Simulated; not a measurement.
Breaking the Se3–H4 bond in FHSeTe (SMILES F[Te][SeH]) (multiplicity 1 held, fragments rigid). Energies count from the point at 1.477 Å.
Geometry at that point (charge 0, multiplicity 1):
```xyz
4

Te     0.422     0.298     0.732
F      1.586     1.331    -0.424
Se    -1.058    -0.751    -0.972
H     -0.232    -1.948    -1.232
```

R- and RO- levels are restricted; in cc, def2 and unpolarised 6-31G sets they are followed outwards from rest. Active spaces are followed from a long bond inwards. Levels need not reach the same state.

Cores are frozen in the correlated methods. Filled d and f shells under p-block atoms count as core.

Programs: an electronic-structure code (Gaussian basis) for Hartree–Fock, density functionals and correlated methods. Each number belongs to the level named beside it. In def2 rows elements past Kr take small-core potentials, without spin–orbit coupling.

R-PBE/def2-TZVPP gives 3.897 eV for the energy at R = 4.728 Å.

### Question
Where do these levels fall relative to PBE: R-r2SCAN/def2-TZVPP, R-B3LYP/def2-TZVPP, R-wB97X-V/def2-TZVPP, R-MP2/def2-TZVPP, R-CCSD(T)/def2-TZVPP, SC-NEVPT2 on CASSCF(4,3)/def2-TZVPP, FIC-MRCISD+Q on CASSCF(4,3)/def2-TZVPP.

### Answer
R-r2SCAN/def2-TZVPP 0.370; R-B3LYP/def2-TZVPP 0.567; R-wB97X-V/def2-TZVPP 2.221; R-MP2/def2-TZVPP -0.273; R-CCSD(T)/def2-TZVPP -1.411; SC-NEVPT2 on CASSCF(4,3)/def2-TZVPP -0.940; FIC-MRCISD+Q on CASSCF(4,3)/def2-TZVPP -0.792 eV. 3 of 7 lie above PBE; the widest gap is to R-wB97X-V/def2-TZVPP. With the bond stretched this far, CCSD(T) on a closed-shell reference breaks down, here falling below both multireference levels: its value is a failure of the method, not the bond's true energy.

Doubts at one or more of the structures used: a restricted determinant that unrestricted orbitals would lower (R-PBE/def2-TZVPP, R-r2SCAN/def2-TZVPP, R-B3LYP/def2-TZVPP, R-wB97X-V/def2-TZVPP, R-MP2/def2-TZVPP, R-CCSD(T)/def2-TZVPP); other coupled-cluster roots lie near (R-CCSD(T)/def2-TZVPP); active orbitals that take no part (SC-NEVPT2 on CASSCF(4,3)/def2-TZVPP, FIC-MRCISD+Q on CASSCF(4,3)/def2-TZVPP).

The program is a quantum-chemistry and plane-wave code.
